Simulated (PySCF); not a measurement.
**Electric field gradients and quadrupole coupling constants**

Species: C4H10ClPSi2.
Cartesian coordinates in Å at the GFN2-xTB level; atoms count from 1:
```
atom  x, y, z in Å
C1    -1.804    0.627    1.730
C2    -1.871   -0.439    0.660
Cl3   -3.572   -0.623    0.099
Si4   -0.833   -0.048   -0.907
P5    -0.945   -1.879   -2.201
C6     0.922    0.199   -0.368
C7     2.078    0.330   -0.029
Si8    3.842    0.521    0.505
H9    -2.123    1.588    1.334
H10   -0.774    0.718    2.072
H11   -2.436    0.376    2.581
H12   -1.606   -1.410    1.083
H13   -1.338    1.207   -1.485
H14   -2.147   -1.539   -2.796
H15   -0.205   -1.326   -3.231
H16    3.961    1.798    1.213
H17    4.163   -0.600    1.390
H18    4.680    0.505   -0.695
```

Field gradients from the PBE0/pcSseg-1 density (PySCF, non-relativistic), principal values in atomic units, ordered |Vxx| ≤ |Vyy| ≤ |Vzz|:

| atom | Vxx | Vyy | Vzz |
| --- | --- | --- | --- |
| Cl3 | -1.8358 | -1.9836 | 3.8194 |

Question: Find the asymmetry η = (Vxx − Vyy)/Vzz and the couplings χ = eQV/h (234.96 MHz × Q in barn × V in au), with Q(35Cl) = −0.0817 b.

Answer: 
| atom | environment | nucleus | η | χzz (MHz) | χxx (MHz) | χyy (MHz) |
| --- | --- | --- | --- | --- | --- | --- |
| Cl3 | alkyl chlorine | 35Cl | 0.04 | -73.32 | 35.24 | 38.08 |

The gradient is axial or nearly so (η below 0.05) at Cl3. 

Question: What is Vzz at Cl3 in SI units (1 au = 9.71736 × 10²¹ V/m²)?

Answer: 3.8194 au = 37.115 × 10²¹ V/m².

Question: And the gradient at the other heavy atoms, for which no coupling is worked out here?

Answer: 
```tsv
atom	environment	Vzz (au)	η
C1	methyl carbon	0.112	0.07
C2	sp3 C–Cl carbon	0.515	0.16
Si4	SiH silicon	-0.254	0.98
P5	three-coordinate phosphorus	-0.973	0.21
C6	alkyne carbon	-0.393	0.01
C7	alkyne carbon	-0.404	0.04
Si8	SiH3 silicon	0.386	0.02
```

Question: What couplings would deuterons (Q(2H) = 0.00286 b) have in place of the hydrogens, at this geometry?

Answer: 
```tsv
atom	bonded to	bond length (Å)	Vzz (au)	η	χzz (kHz)
H9	C1	1.087	0.3120	0.04	210
H10	C1	1.088	0.3101	0.03	208
H11	C1	1.089	0.3103	0.03	209
H12	C2	1.091	0.3000	0.06	202
H13	Si4	1.471	0.1568	0.01	105
H14	P5	1.384	0.2129	0.06	143
H15	P5	1.384	0.2133	0.07	143
H16	Si8	1.465	0.1597	0.01	107
H17	Si8	1.464	0.1602	0.01	108
H18	Si8	1.464	0.1603	0.01	108
```

Geometry: GFN2-xTB, one conformer, isolated molecule. GFN2-xTB bond lengths can be off by several hundredths of an ångström, more for odd bonds, and the gradients follow them. With so small a basis the couplings can be 20 % off.

Time and hardware: the PBE0/pcSseg-1 NMR shielding run behind this (18 atoms in its input) took 47 s of wall time on one thread of Arm Neoverse V1, with a peak memory of 0.95 GiB. The host was shared, so the time is rough.
